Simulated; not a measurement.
Values are calculated unless marked as measured or tabulated.
Exchange energies: the exact (Fock) value of the Kohn-Sham orbitals and density-functional approximations, as 100 (|E| - |E exact|)/|E exact|, negative where the magnitude is too small. Species: Yb+ [Xe] 4f14 6s1; Br2+ [Ar] 3d10 4s2 4p3; Rn79+ [He] 2s2 2p3; Rh4+ [Kr] 4d5; Cl2+ [Ne] 3s2 3p3. Level of theory: non-relativistic Kohn-Sham, LDA (Slater exchange, Perdew-Wang correlation), spin-polarised, spherical densities, point nucleus (a radial shooting solver on a logarithmic mesh with Libxc functionals). Every spin shell is full or empty, so the densities are truly spherical. Functionals are evaluated on that one density, not self-consistently.

functional,Yb+,Br2+,Rn79+,Rh4+,Cl2+
exact (hartree),-275.625,-88.9255,-108.044,-132.536,-26.8455
LDA,-3.79,-5.55,-9.44,-5.14,-7.85
B88,+0.35,+0.13,-0.31,-0.01,0.00
PBE,-0.07,-0.36,-1.02,-0.47,-0.54
PBEsol,-1.63,-2.49,-4.20,-2.40,-3.45
PW91,+0.33,+0.08,-0.63,-0.05,-0.12
PW86,-0.05,+0.11,+0.05,-0.17,+0.48
B86b,+0.29,+0.13,-0.34,-0.03,+0.08
G96,+0.73,+0.39,-0.09,+0.31,+0.10
EV93,-0.19,+0.09,+1.76,-0.24,+1.16
TPSS,-0.13,-0.04,+0.01,-0.27,+0.20
r2SCAN,+0.05,+0.02,-0.23,-0.10,+0.01
TASK,-1.77,-2.41,-2.51,-2.28,-2.97

Timing: 5 timed runs behind this needed 0.13 to 0.46 s of wall time each (median 0.28 s), on one thread (processor not recorded).
